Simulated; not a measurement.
Results of the Gaussian-basis code of the program.

A structure relaxed at PBE0-D4/def2-TZVP, charge 0, multiplicity 1:

Cartesian coordinates in Å:
```
N -0.848 1.387 0.225
B 0.087 0.497 0.788
O 0.571 0.775 2.047
N 0.497 -0.692 0.082
C -0.045 -1.093 -1.145
F 0.441 -0.337 -2.226
H -1.167 2.186 0.743
H -1.029 1.436 -0.761
H 1.038 0.044 2.451
H 1.380 -1.118 0.312
H -1.128 -0.953 -1.147
H 0.202 -2.132 -1.370
```

Q: Give its formula and SMILES.

A: CH6BFN2O, `NB(O)NCF`.

Q: Summarise the bond lengths by kind.

A: 2 × B–N 1.409 to 1.442 Å; 3 × H–N 1.003 to 1.006 Å; 1 × B–O 1.378 Å; 1 × H–O 0.958 Å; 1 × C–N 1.400 Å; 1 × C–F 1.406 Å; 2 × C–H 1.092 Å.

Wall time of a run on this molecule: PBE0-D4/def2-TZVP vibrational analysis, 1.8 min. It ran on 4 threads of Intel Xeon 6975P-C. Shared host; development build.
